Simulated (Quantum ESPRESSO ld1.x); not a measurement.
Input (ld1.x (Quantum ESPRESSO 7.5)):

```
 &input
    atom='Bk',
    iswitch=1,
    rel=2,
    dft='PBE',
    config='[Rn] 5f7',
    rel_dist='average',
    verbosity='high',
    lsmall=.true.,
    prefix='ld1',
    max_out_wfc=37,
    file_charge='ld1.rho',
 /
```

Command: `OMP_NUM_THREADS=1 ld1.x < ld1.in > ld1.out`

It prints (banner and zero overlaps left out):

```
     Program LD1 v.7.5 starts

     --------------------------- All-electron run ----------------------------

     dirac relativistic calculation

     atomic number is 97.00
     dft =PBE   lsd =0 sic =0 latt =0  beta=0.20 tr2=1.0E-14
     Exchange-correlation= PBE
                           (   1   4   3   4   0   0   0)
     mesh =2149 r(mesh) = 100.41273 a.u. xmin = -8.00 dx = 0.00800
     1 Ry =  13.60569312 eV, c = 137.03599908

     n l j   nl                  e(Ry)          e(Ha)          e(eV)
     Spin orbit split results
     1 0 0.5 1S 1( 2.00)   -9705.940589351   -4852.970294676-132056.0491287
     2 0 0.5 2S 1( 2.00)   -1852.625285222    -926.312642611 -25206.2511026
     2 1 0.5 2P 1( 2.00)   -1788.631272880    -894.315636440 -24335.5682090
     2 1 1.5 2P 1( 4.00)   -1420.958803832    -710.479401916 -19333.1294254
     3 0 0.5 3S 1( 2.00)    -477.974611681    -238.987305840  -6503.1758871
     3 1 0.5 3P 1( 2.00)    -449.052931319    -224.526465659  -6109.6763795
     3 1 1.5 3P 1( 4.00)    -363.144561819    -181.572280909  -4940.8334674
     4 0 0.5 4S 1( 2.00)    -127.972165685     -63.986082842  -1741.1500146
     4 1 0.5 4P 1( 2.00)    -114.771745691     -57.385872846  -1561.5491511
     4 1 1.5 4P 1( 4.00)     -91.776526638     -45.888263319  -1248.6832573
     3 2 1.5 3D 1( 4.00)    -318.667353048    -159.333676524  -4335.6902139
     3 2 2.5 3D 1( 6.00)    -301.814689461    -150.907344730  -4106.3980448
     5 0 0.5 5S 1( 2.00)     -31.639692740     -15.819846370   -430.4799499
     5 1 0.5 5P 1( 2.00)     -26.318520832     -13.159260416   -358.0817179
     5 1 1.5 5P 1( 4.00)     -20.520717361     -10.260358681   -279.1985831
     4 2 1.5 4D 1( 4.00)     -71.179812304     -35.589906152   -968.4506828
     4 2 2.5 4D 1( 6.00)     -67.038974890     -33.519487445   -912.1117196
     6 0 0.5 6S 1( 2.00)      -7.131745002      -3.565872501    -97.0323339
     5 2 1.5 5D 1( 4.00)     -12.784672792      -6.392336396   -173.9443347
     5 2 2.5 5D 1( 6.00)     -11.916713644      -5.958356822   -162.1351489
     4 3 2.5 4F 1( 6.00)     -39.915309500     -19.957654750   -543.0754520
     4 3 3.5 4F 1( 8.00)     -38.788501445     -19.394250722   -527.7444474
     6 1 0.5 6P 1( 2.00)      -5.503381403      -2.751690701    -74.8773185
     6 1 1.5 6P 1( 4.00)      -4.477420819      -2.238710410    -60.9184136
     5 3 2.5 5F 1( 3.00)      -3.539250463      -1.769625232    -48.1539557
     5 3 3.5 5F 1( 4.00)      -3.415246772      -1.707623386    -46.4667995
     Averaged results
     1 0     1S 1( 2.00)   -9705.940589351   -4852.970294676-132056.0491287
     2 0     2S 1( 2.00)   -1852.625285222    -926.312642611 -25206.2511026
     2 1     2P 1( 6.00)   -1543.516293515    -771.758146757 -21000.6090199
     3 0     3S 1( 2.00)    -477.974611681    -238.987305840  -6503.1758871
     3 1     3P 1( 6.00)    -391.780684986    -195.890342493  -5330.4477714
     4 0     4S 1( 2.00)    -127.972165685     -63.986082842  -1741.1500146
     4 1     4P 1( 6.00)     -99.441599656     -49.720799828  -1352.9718886
     3 2     3D 1(10.00)    -308.555754896    -154.277877448  -4198.1149124
     5 0     5S 1( 2.00)     -31.639692740     -15.819846370   -430.4799499
     5 1     5P 1( 6.00)     -22.453318518     -11.226659259   -305.4929614
     4 2     4D 1(10.00)     -68.695309856     -34.347654928   -934.6473049
     6 0     6S 1( 2.00)      -7.131745002      -3.565872501    -97.0323339
     5 2     5D 1(10.00)     -12.263897303      -6.131948651   -166.8588232
     4 3     4F 1(14.00)     -39.271419183     -19.635709591   -534.3148779
     6 1     6P 1( 6.00)      -4.819407680      -2.409703840    -65.5713819
     5 3     5F 1( 7.00)      -3.468391211      -1.734195605    -47.1898664

     final scf error:  6.1E-15 reached in  38 iterations

     Etot =  -64452.201019 Ry,  -32226.100509 Ha, -876916.868163 eV

     Ekin =   81746.259845 Ry,   40873.129922 Ha, 1112214.525398 eV
     Encl = -168673.633723 Ry,  -84336.816862 Ha,-2294921.698382 eV
     Eh   =   23530.417885 Ry,   11765.208942 Ha,  320147.644797 eV
     Exc  =   -1055.245025 Ry,    -527.622512 Ha,  -14357.339976 eV
```

Run on one thread of a shared host, so times are rough (Intel(R) Xeon(R) Processor @ 2.60GHz): 0.76 s of CPU time, 2.1 s wall, 38 iterations on 2149 mesh points.
